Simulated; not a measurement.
Two isomers of C2H8OSi2: A = `C=CO[SiH2][SiH3]`, B = `CC(=O)[SiH2][SiH3]`.

Gas-phase electronic energies from the program, PBE0-D4/def2-TZVP geometries. CCSD(T)/CBS adds triple-zeta CCSD(T) − MP2 to the extrapolated MP2 energy (def2 sets, frozen cores). DFT in def2-TZVPP. B3LYP here is the variant with VWN-RPA as its local correlation; programs differ in this. One conformer a species, not always the lowest.

(1) Which is lower in electronic energy at CCSD(T)/CBS, and by how much? (Best estimate.)

(2) Give E(B) − E(A) in kJ/mol with CCSD(T)/def2-SVP, PBE0-D4, B2PLYP, CCSD/def2-TZVPP, B3LYP, MP2/def2-TZVPP, LDA (SPW92). (Estimate.)

(3) Does the order hold for the free energy at 298.15 K (harmonic terms from PBE0-D4)? (Best estimate.)

Largest T1 diagnostic: 0.015.

## Answers

(1) The calculation gave: A, by 52.5 kJ/mol.

(2) Computed: CCSD(T)/def2-SVP 27.9, PBE0-D4 40.8, B2PLYP 51.2, CCSD/def2-TZVPP 53.4, B3LYP 51.1, MP2/def2-TZVPP 51.7, LDA (SPW92) 44.6. None reverses the order clearly.

(3) Computed: Yes: G(B) − G(A) = +49.6 kJ/mol, for one conformer each. Modes under 60 cm⁻¹, often nearly free rotors, make the harmonic entropy too high.

From BLYP to BHLYP (50 % exact exchange), in def2-TZVPP and without D4, E(B) − E(A) moves by +16.3 kJ/mol. In def2-TZVPP, CCSD(T) changes the Hartree–Fock value by −14.1 kJ/mol (the triples alone add −3.4 kJ/mol) and MP2 changes it by −12.4 kJ/mol.

Wall-clock times of runs on species here (13 atoms): PBE0-D4/def2-TZVPP single point (2 runs), 3 to 3.9 s each; CCSD(T)/def2-SVP single point (2 runs), 5.5 to 7 s each; PBE0-D4/def2-TZVP vibrational analysis (2 runs), 2.8 to 3.8 min each; CCSD(T)/def2-TZVPP single point (2 runs), 3.2 to 4 min each. They ran on 4 threads of Arm Neoverse V1 or Arm Neoverse V2. The hosts were shared with other jobs. The program was a development build.
